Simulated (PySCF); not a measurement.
PySCF input file for C2H7BO, SMILES BOCC, B3LYP/def2-TZVP. Geometry: TPSSh-D3(BJ)/def2-SVP. The structure was generated by enumeration, and PubChem lists no compound with its InChIKey, so it may never have been made. One conformer was computed; it need not be the lowest.

```python
import numpy as np
from pyscf import gto, scf, dft, lo
from pyscf.data import radii
from pyscf.prop.polarizability import rks as pol

mol = gto.M(
    atom='''
    B     0.49667744   -0.88201761    1.54307076
    H    -0.60632108   -1.25881437    1.87613550
    H     1.50970096   -1.28708059    2.05464571
    O     0.63598559    0.02902939    0.56176737
    C    -0.47671132    0.58442750   -0.14382225
    C    -0.42537584    0.17656940   -1.60566295
    H    -1.41681799    0.25426109    0.33136946
    H    -0.40413972    1.67923676   -0.04372427
    H    -0.53026905   -0.91434731   -1.71141859
    H    -1.24282745    0.66039222   -2.16269006
    H     0.53192527    0.47822374   -2.05689936
    ''',
    basis='def2-TZVP',
    charge=0,
    spin=0,
    max_memory=1600,
    verbose=4,
)
mf = dft.RKS(mol, xc='b3lyp').density_fit(auxbasis='def2-universal-jkfit')
mf.grids.level = 3
mf.conv_tol = 1e-10
mf.max_cycle = 100
mf.kernel()
mf.analyze()

# [left out here: the lines that compute and print the populations, bond orders and multipoles]
```

Log of the run:

```
PySCF version 2.14.0

[INPUT] verbose = 4
[INPUT] num. atoms = 11
[INPUT] num. electrons = 32
[INPUT] charge = 0
[INPUT] spin (= nelec alpha-beta = 2S) = 0
[INPUT] symmetry False subgroup None
[INPUT] Mole.unit = angstrom
[INPUT] Symbol           X                Y                Z      unit          X                Y                Z       unit  Magmom
[INPUT]  1 B      0.496677440000  -0.882017610000   1.543070760000 AA    0.938584333850  -1.666771719943   2.915981127224 Bohr   0.0
[INPUT]  2 H     -0.606321080000  -1.258814370000   1.876135500000 AA   -1.145780784751  -2.378814400967   3.545382267574 Bohr   0.0
[INPUT]  3 H      1.509700960000  -1.287080590000   2.054645710000 AA    2.852921344393  -2.432229815344   3.882717674913 Bohr   0.0
[INPUT]  4 O      0.635985590000   0.029029390000   0.561767370000 AA    1.201838584270   0.054857596663   1.061586475017 Bohr   0.0
[INPUT]  5 C     -0.476711320000   0.584427500000  -0.143822250000 AA   -0.900853835280   1.104407914664  -0.271784663119 Bohr   0.0
[INPUT]  6 C     -0.425375840000   0.176569400000  -1.605662950000 AA   -0.803843837607   0.333667807979  -3.034263223861 Bohr   0.0
[INPUT]  7 H     -1.416817990000   0.254261090000   0.331369460000 AA   -2.677397969457   0.480483824233   0.626197525445 Bohr   0.0
[INPUT]  8 H     -0.404139720000   1.679236760000  -0.043724270000 AA   -0.763713386858   3.173297574702  -0.082626895297 Bohr   0.0
[INPUT]  9 H     -0.530269050000  -0.914347310000  -1.711418590000 AA   -1.002063276833  -1.727865998633  -3.234112419589 Bohr   0.0
[INPUT] 10 H     -1.242827450000   0.660392220000  -2.162690060000 AA   -2.348603500592   1.247960430594  -4.086891905719 Bohr   0.0
[INPUT] 11 H      0.531925270000   0.478223740000  -2.056899360000 AA    1.005193079035   0.903711894865  -3.886976456193 Bohr   0.0

nuclear repulsion = 117.705149211697
number of shells = 72
number of NR pGTOs = 240
number of NR cGTOs = 166
basis = def2-TZVP
ecp = {}


[settings echo left out]
init E= -180.692347478695
  HOMO = -0.359479475356676  LUMO = -0.0899584387665477  gap/eV = 7.33404
cycle= 1 E= -180.52642084766  delta_E= 0.166  |g|= 0.653  |ddm|= 2.19
  HOMO = -0.186837862007046  LUMO = 0.0219968980641667  gap/eV = 5.68268
cycle= 2 E= -180.327712947608  delta_E= 0.199  |g|= 1.21  |ddm|= 1.19
  HOMO = -0.297950637584314  LUMO = -0.0153040476290833  gap/eV = 7.69121
cycle= 3 E= -180.603475868237  delta_E= -0.276  |g|= 0.127  |ddm|= 0.863
  HOMO = -0.305355999259234  LUMO = -0.0230357643235486  gap/eV = 7.68232
cycle= 4 E= -180.606586738648  delta_E= -0.00311  |g|= 0.0441  |ddm|= 0.091
  HOMO = -0.306473447667479  LUMO = -0.0226763737678617  gap/eV = 7.72251
cycle= 5 E= -180.607021123626  delta_E= -0.000434  |g|= 0.00849  |ddm|= 0.0288
  HOMO = -0.305348753676725  LUMO = -0.021454708671353  gap/eV = 7.72515
cycle= 6 E= -180.607038313258  delta_E= -1.72e-05  |g|= 0.00175  |ddm|= 0.00715
  HOMO = -0.305507486897799  LUMO = -0.0216749824776592  gap/eV = 7.72348
cycle= 7 E= -180.607039071854  delta_E= -7.59e-07  |g|= 0.000349  |ddm|= 0.0017
  HOMO = -0.305503001926908  LUMO = -0.0216568476178587  gap/eV = 7.72385
cycle= 8 E= -180.607039096529  delta_E= -2.47e-08  |g|= 0.000159  |ddm|= 0.00033
  HOMO = -0.305497199380319  LUMO = -0.0216514914228654  gap/eV = 7.72384
cycle= 9 E= -180.607039102653  delta_E= -6.12e-09  |g|= 2.54e-05  |ddm|= 0.000108
  HOMO = -0.305500367591772  LUMO = -0.0216544940708054  gap/eV = 7.72384
cycle= 10 E= -180.607039102799  delta_E= -1.46e-10  |g|= 4.64e-06  |ddm|= 2.35e-05
  HOMO = -0.305500111856887  LUMO = -0.0216543744836031  gap/eV = 7.72384
cycle= 11 E= -180.607039102804  delta_E= -4.89e-12  |g|= 7.27e-07  |ddm|= 3.97e-06
  HOMO = -0.305500078298582  LUMO = -0.0216544003699894  gap/eV = 7.72383
Extra cycle  E= -180.607039102803  delta_E= 3.41e-13  |g|= 8.31e-07  |ddm|= 1.29e-06
converged SCF energy = -180.607039102803
**** SCF Summaries ****
Total Energy =                        -180.607039102803469
Nuclear Repulsion Energy =             117.705149211696934
One-electron Energy =                 -476.493779649367582
Two-electron Energy =                  178.181591334867193
Two-electron Coulomb Energy =          204.330495712963881
DFT Exchange-Correlation Energy =      -26.148904378096681
HOMO-LUMO gap [eV] =                     7.723834312223531
**** MO energy ****
MO #1   energy= -19.1536576688541  occ= 2
MO #2   energy= -10.2347409367287  occ= 2
MO #3   energy= -10.1759369910846  occ= 2
MO #4   energy= -6.76117531834081  occ= 2
MO #5   energy= -1.0434730279142   occ= 2
MO #6   energy= -0.765681629076468 occ= 2
MO #7   energy= -0.638929756204625 occ= 2
MO #8   energy= -0.542996279182173 occ= 2
MO #9   energy= -0.488247976914312 occ= 2
MO #10  energy= -0.441657427801509 occ= 2
MO #11  energy= -0.437046298626339 occ= 2
MO #12  energy= -0.398999857958731 occ= 2
MO #13  energy= -0.393366042427725 occ= 2
MO #14  energy= -0.347976360170571 occ= 2
MO #15  energy= -0.329392659132507 occ= 2
[...]
MO #162 energy= 7.19834694171329   occ= 0
MO #163 energy= 14.8536782093103   occ= 0
MO #164 energy= 22.2381846156319   occ= 0
MO #165 energy= 22.3804637582564   occ= 0
MO #166 energy= 43.8093154396349   occ= 0
 ** Mulliken pop on meta-lowdin orthogonal AOs  **
 ** Mulliken pop  **
pop of  0 B 1s            1.99970
pop of  0 B 2s            0.86623
pop of  0 B 3s            0.00499
pop of  0 B 4s            0.00031
pop of  0 B 5s            0.00053
pop of  0 B 2px           0.99105
pop of  0 B 2py           0.47269
pop of  0 B 2pz           0.51090
pop of  0 B 3px           0.00852
pop of  0 B 3py           0.00756
pop of  0 B 3pz           0.00802
pop of  0 B 4px           0.00046
pop of  0 B 4py           0.00112
pop of  0 B 4pz           0.00133
pop of  0 B 3dxy          0.00115
pop of  0 B 3dyz          0.00180
pop of  0 B 3dz^2         0.00311
pop of  0 B 3dxz          0.00137
pop of  0 B 3dx2-y2       0.00261
pop of  0 B 4dxy          0.00028
pop of  0 B 4dyz          0.00007
pop of  0 B 4dz^2         0.00018
pop of  0 B 4dxz          0.00033
pop of  0 B 4dx2-y2       0.00020
pop of  0 B 4f-3          0.00024
pop of  0 B 4f-2          0.00043
pop of  0 B 4f-1          0.00032
pop of  0 B 4f+0          0.00019
pop of  0 B 4f+1          0.00004
pop of  0 B 4f+2          0.00035
pop of  0 B 4f+3          0.00005
pop of  1 H 1s            1.02047
pop of  1 H 2s            0.00302
pop of  1 H 3s            0.00100
pop of  1 H 2px           0.00110
pop of  1 H 2py           0.00020
pop of  1 H 2pz           0.00018
pop of  2 H 1s            0.99664
pop of  2 H 2s            0.00361
pop of  2 H 3s            0.00108
pop of  2 H 2px           0.00103
pop of  2 H 2py           0.00018
pop of  2 H 2pz           0.00027
pop of  3 O 1s            1.99994
pop of  3 O 2s            1.54793
pop of  3 O 3s            0.00295
pop of  3 O 4s            0.00072
pop of  3 O 5s            0.00002
pop of  3 O 2px           1.61433
pop of  3 O 2py           1.59478
pop of  3 O 2pz           1.55851
pop of  3 O 3px           0.00479
pop of  3 O 3py           0.00279
pop of  3 O 3pz           0.00290
pop of  3 O 4px           0.00018
pop of  3 O 4py           0.00027
pop of  3 O 4pz           0.00031
pop of  3 O 3dxy          0.00138
pop of  3 O 3dyz          0.00259
pop of  3 O 3dz^2         0.00106
pop of  3 O 3dxz          0.00168
pop of  3 O 3dx2-y2       0.00198
pop of  3 O 4dxy          0.00007
pop of  3 O 4dyz          0.00034
pop of  3 O 4dz^2         0.00007
pop of  3 O 4dxz          0.00009
pop of  3 O 4dx2-y2       0.00011
pop of  3 O 4f-3          0.00010
pop of  3 O 4f-2          0.00021
pop of  3 O 4f-1          0.00038
pop of  3 O 4f+0          0.00010
pop of  3 O 4f+1          0.00004
pop of  3 O 4f+2          0.00038
pop of  3 O 4f+3          0.00001
pop of  4 C 1s            1.99989
pop of  4 C 2s            0.99730
pop of  4 C 3s            0.00303
pop of  4 C 4s            0.00061
pop of  4 C 5s            0.00006
pop of  4 C 2px           0.90133
pop of  4 C 2py           1.06719
pop of  4 C 2pz           0.97395
pop of  4 C 3px           0.00551
pop of  4 C 3py           0.00323
pop of  4 C 3pz           0.00360
pop of  4 C 4px           0.00050
pop of  4 C 4py           0.00040
pop of  4 C 4pz           0.00048
pop of  4 C 3dxy          0.00184
pop of  4 C 3dyz          0.00110
pop of  4 C 3dz^2         0.00204
pop of  4 C 3dxz          0.00154
pop of  4 C 3dx2-y2       0.00231
pop of  4 C 4dxy          0.00005
pop of  4 C 4dyz          0.00015
pop of  4 C 4dz^2         0.00020
pop of  4 C 4dxz          0.00030
pop of  4 C 4dx2-y2       0.00034
pop of  4 C 4f-3          0.00072
pop of  4 C 4f-2          0.00006
pop of  4 C 4f-1          0.00038
pop of  4 C 4f+0          0.00065
pop of  4 C 4f+1          0.00007
pop of  4 C 4f+2          0.00018
pop of  4 C 4f+3          0.00009
pop of  5 C 1s            1.99988
pop of  5 C 2s            1.03160
pop of  5 C 3s            0.00240
pop of  5 C 4s            0.00089
pop of  5 C 5s            0.00003
pop of  5 C 2px           1.12738
pop of  5 C 2py           1.11843
pop of  5 C 2pz           1.02813
pop of  5 C 3px           0.00258
pop of  5 C 3py           0.00244
pop of  5 C 3pz           0.00329
pop of  5 C 4px           0.00023
pop of  5 C 4py           0.00020
pop of  5 C 4pz           0.00039
pop of  5 C 3dxy          0.00087
pop of  5 C 3dyz          0.00043
pop of  5 C 3dz^2         0.00134
pop of  5 C 3dxz          0.00070
pop of  5 C 3dx2-y2       0.00130
pop of  5 C 4dxy          0.00005
pop of  5 C 4dyz          0.00021
pop of  5 C 4dz^2         0.00014
pop of  5 C 4dxz          0.00038
pop of  5 C 4dx2-y2       0.00023
pop of  5 C 4f-3          0.00083
pop of  5 C 4f-2          0.00005
pop of  5 C 4f-1          0.00037
pop of  5 C 4f+0          0.00076
pop of  5 C 4f+1          0.00005
pop of  5 C 4f+2          0.00024
pop of  5 C 4f+3          0.00011
pop of  6 H 1s            0.89400
pop of  6 H 2s            0.00440
pop of  6 H 3s            0.00269
pop of  6 H 2px           0.00069
pop of  6 H 2py           0.00013
pop of  6 H 2pz           0.00027
pop of  7 H 1s            0.88054
pop of  7 H 2s            0.00478
pop of  7 H 3s            0.00275
pop of  7 H 2px           0.00013
pop of  7 H 2py           0.00082
pop of  7 H 2pz           0.00012
pop of  8 H 1s            0.88130
pop of  8 H 2s            0.00397
pop of  8 H 3s            0.00243
pop of  8 H 2px           0.00002
pop of  8 H 2py           0.00067
pop of  8 H 2pz           0.00004
pop of  9 H 1s            0.87913
pop of  9 H 2s            0.00387
pop of  9 H 3s            0.00234
pop of  9 H 2px           0.00038
pop of  9 H 2py           0.00013
pop of  9 H 2pz           0.00027
pop of  10 H 1s           0.87547
pop of  10 H 2s           0.00443
pop of  10 H 3s           0.00251
pop of  10 H 2px          0.00053
pop of  10 H 2py          0.00005
pop of  10 H 2pz          0.00015
 [note: PySCF takes these on meta-Lowdin orbitals]
 ** Mulliken atomic charges  **
charge of    0B =      0.11385
charge of    1H =     -0.02598
charge of    2H =     -0.00281
charge of    3O =     -0.34102
charge of    4C =      0.03089
charge of    5C =     -0.32590
charge of    6H =      0.09780
charge of    7H =      0.11086
charge of    8H =      0.11156
charge of    9H =      0.11388
charge of   10H =      0.11685
Dipole moment(X, Y, Z, Debye): -1.29451,  0.67572, -1.04014
Mulliken charges [ 0.0919 -0.041  -0.0222 -0.2465  0.0168 -0.3147  0.0841  0.0993  0.1095
  0.1067  0.1162] spin [0. 0. 0. 0. 0. 0. 0. 0. 0. 0. 0.]
lowdin charges [-0.4491  0.0354  0.039   0.3441 -0.2905 -0.3043  0.1275  0.1267  0.1225
  0.1244  0.1243] spin [0. 0. 0. 0. 0. 0. 0. 0. 0. 0. 0.]
meta_lowdin charges [ 0.1139 -0.026  -0.0028 -0.341   0.0309 -0.3259  0.0978  0.1109  0.1116
  0.1139  0.1169] spin [0. 0. 0. 0. 0. 0. 0. 0. 0. 0. 0.]
IAO charges [ 0.1457 -0.035  -0.0078 -0.3613 -0.0272 -0.4115  0.1253  0.1416  0.1409
  0.1425  0.1467] spin [0. 0. 0. 0. 0. 0. 0. 0. 0. 0. 0.]
bond order B1-H2: Mayer 0.975, Wiberg (Lowdin) 0.937
bond order B1-H3: Mayer 0.979, Wiberg (Lowdin) 0.946
bond order B1-O4: Mayer 1.366, Wiberg (Lowdin) 2.020
bond order B1-C5: Mayer 0.039, Wiberg (Lowdin) 0.275
bond order O4-C5: Mayer 0.898, Wiberg (Lowdin) 1.323
bond order O4-C6: Mayer -0.014, Wiberg (Lowdin) 0.108
bond order C5-C6: Mayer 0.987, Wiberg (Lowdin) 1.322
bond order C5-H7: Mayer 0.959, Wiberg (Lowdin) 0.861
bond order C5-H8: Mayer 0.964, Wiberg (Lowdin) 0.877
bond order C6-H9: Mayer 0.968, Wiberg (Lowdin) 0.905
bond order C6-H10: Mayer 0.965, Wiberg (Lowdin) 0.901
bond order C6-H11: Mayer 0.970, Wiberg (Lowdin) 0.905
dipole / D [-1.2945  0.6757 -1.0401] traceless quadrupole (Buckingham) / D A [[-1.3491 -0.5372 -0.5636]
 [-0.5372  1.4846  1.316 ]
 [-0.5636  1.316  -0.1355]]
ESP charges [ 0.2985 -0.1096 -0.0986 -0.3754  0.3532 -0.46   -0.0045  0.0153  0.1442
  0.105   0.132 ]
Isotropic polarizability 44.9589047158
Polarizability anisotropy 6.47241584746
 [note: both in bohr^3. PySCF forms this anisotropy from the diagonal elements alone, so it depends on the axes. The off-diagonal elements are large here (xy -2.38, xz 3.46, yz -6.92), and the true, rotation-invariant anisotropy is much larger]
```

Self-consistency was reached.
